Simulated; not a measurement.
PBE against PBE0 for Zn(OH)2. Each level is taken at its own relaxed geometries (where no basis is named, def2-TZVP; DFT functionals carry a dispersion term only where D3 is named).

The structure compared is the lowest at PBE0 among those that both levels reach and that pass the checks made (modes over 15 cm⁻¹, clear bonding, no singlet with degenerate open orbitals and, where defined, T1 under 0.022 for singlets or 0.03 for open shells and <S²> within 0.1 of the pure value). Its geometry at PBE0:

```xyz
5

Zn     0.0026    -0.1716    -0.0311
O      1.1239     0.0054    -1.3838
H      1.8582     0.6011    -1.2257
O     -1.1163    -0.5134     1.2916
H     -1.8683     0.0785     1.3490
```
Charge 0, spin multiplicity 1.

| quantity | PBE | r2SCAN | B3LYP (VWN5) | PBE0 | PBE − PBE0 |
|---|---|---|---|---|---|
| triplet above singlet (kcal/mol) | 75.9 | 75.3 | 78.3 | 79.9 | -4.0 |
| mean O–H bond of the singlet (Å) | 0.972 | 0.963 | 0.962 | 0.959 | +0.013 |
| mean O–Zn bond of the singlet (Å) | 1.780 | 1.762 | 1.777 | 1.766 | +0.014 |
| highest mode of the singlet (cm⁻¹) | 3731 | 3838 | 3838 | 3910 | -179 |
| harmonic zero-point energy of the singlet (kcal/mol) | 15.56 | 15.91 | 15.84 | 16.08 | -0.52 |

Energy differences are electronic, without zero-point terms. Open shells are unrestricted. Singlets are unrestricted at PBE, r2SCAN, B3LYP (VWN5), PBE0. Only some starts were tried; other isomers or loose complexes may lie lower. Multiplicity 5 is left out (unconverged or unlike at the two levels, or too high above the lowest end found). Modes are matched by rank, not by symmetry. The multiplicity alone is fixed; the levels may sit in different spatial states. 

PBE0 is itself an approximate functional, so these are differences between two approximations. Differences are taken before rounding.
Like structures have the same bonds, angles within 12° and torsions within 30°; open shells and d-metal species must also agree within 0.045 Å and 12 % in the top mode, and such a diatomic may not be both longer by over 0.015 Å and stiffer by over 3 % at one level, to screen out the grossest mismatches of electronic state.
Bonds are judged by distance (1.2 times the sum of covalent radii, 1.32 for bridging hydrogen, 1.5 where pieces are held stiffly; atoms across a flat four-ring of two O, N, S or halogen bridges, and doubly bridged s-block atoms, are not joined).
